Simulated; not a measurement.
`CNCC(F)(F)F` → `[CH2]` (triplet) + `CNC(F)(F)F` at 298.15 K and 1 bar (formal loss of a carbene).

Program: an electronic-structure code. Geometries: PBE0-D4/def2-TZVP. ΔE: electronic, gas phase. CCSD(T)/CBS is the MP2 limit (def2-TZVPP, def2-QZVPP) plus CCSD(T) − MP2 in def2-TZVPP, frozen cores. This one scheme is used for every species. Triplets are unrestricted, without spin–orbit coupling. Each species was taken in one conformer, which may not be the lowest.

| species | CCSD(T)/CBS energy (Eh) | H − E (kJ/mol) | S (J/(mol·K)) |
| --- | --- | --- | --- |
| `CNCC(F)(F)F` | -471.84500 | 280.7 | 354.9 |
| `[CH2]` (triplet) | -39.09499 | 55.4 | 195.3 |
| `CNC(F)(F)F` | -432.59519 | 202.3 | 324.4 |

H − E and S are ideal-gas, rigid-rotor, harmonic terms from PBE0-D4/def2-TZVP, for one conformer and one mirror image of each species, with the whole ground term of open shells counted as degenerate. 1 Eh = 2625.50 kJ/mol, R = 8.31446 J/(mol·K).

Task: By hand: ΔE, ΔH, ΔS and ΔG.

Result: ΔE = (-39.09499) + (-432.59519) − (-471.84500) = 0.15482 Eh = 406.5 kJ/mol. Δ(H − E) = 55.4 + 202.3 − 280.7 = -23.0, so ΔH = 383.5 kJ/mol. ΔS = 195.3 + 324.4 − 354.9 = 164.8 J/(mol·K). ΔG = 383.5 − 298.15 × (164.8)/1000 = 334.4 kJ/mol.

Task: By hand: the equilibrium constant, and the temperature at which ΔG would vanish if ΔH and ΔS stayed fixed.

Result: log₁₀ K = −ΔG/(RT ln 10) = -58.6. ΔG = 0 at ΔH/ΔS = 2327 K.

The number of gas molecules changes by +1, which sets the sign of ΔS. A doubt of 5 kJ/mol in ΔE shifts log₁₀ K by 0.9 here. Other conformers and mirror images would add mixing entropy, several J/(mol·K) or more a flexible species. A triplet takes part, so the spin changes. These are equilibria of isolated gas molecules and say nothing of rates. Largest T1 diagnostic: 0.011 (customary marks: 0.02 for closed shells, 0.045 for open ones).

Wall-clock times of runs on species here (3 to 13 atoms): PBE0-D4/def2-TZVPP single point (3 runs), 0.5 to 4.1 s each on 2 to 4 threads, plus one NVIDIA H100 GPU for one of the runs; PBE0-D4/def2-TZVP vibrational analysis (3 runs), 1.9 s to 2.9 min each on 2 to 4 threads, plus one NVIDIA H100 GPU for one of the runs. They ran on AMD EPYC 7R13 or Intel Xeon Platinum 8259CL. The hosts and some GPUs were shared with other jobs. The program was a development build.
